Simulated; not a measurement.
All-electron atom: the francium ion Fr60+ in [Ar] 3d9. Calculated with a radial shooting solver on a logarithmic mesh with Libxc functionals: Dirac Kohn-Sham, relativistic LDA (MacDonald-Vosko exchange, VWN5 correlation), spin-unpolarised, spherical densities, finite nucleus; open shells fill j = l - 1/2 first; Fermi nuclear charge, rms radius 5.6951 fm.

Spin-orbit splittings of the eigenvalues, e(l+1/2) - e(l-1/2), with zeta = 2 splitting/(2l+1) and mean radii in bohr:

shell,occ.,splitting (eV),zeta (eV),<r> j=l-1/2,<r> j=l+1/2
2p,6,2886,1924,0.05017,0.05959
3p,6,696.7,464.5,0.1469,0.1625
3d,9,149.8,59.93,0.1398,0.1444

Run time: the run behind this took 0.07 s (wall time) on one thread (processor not recorded).
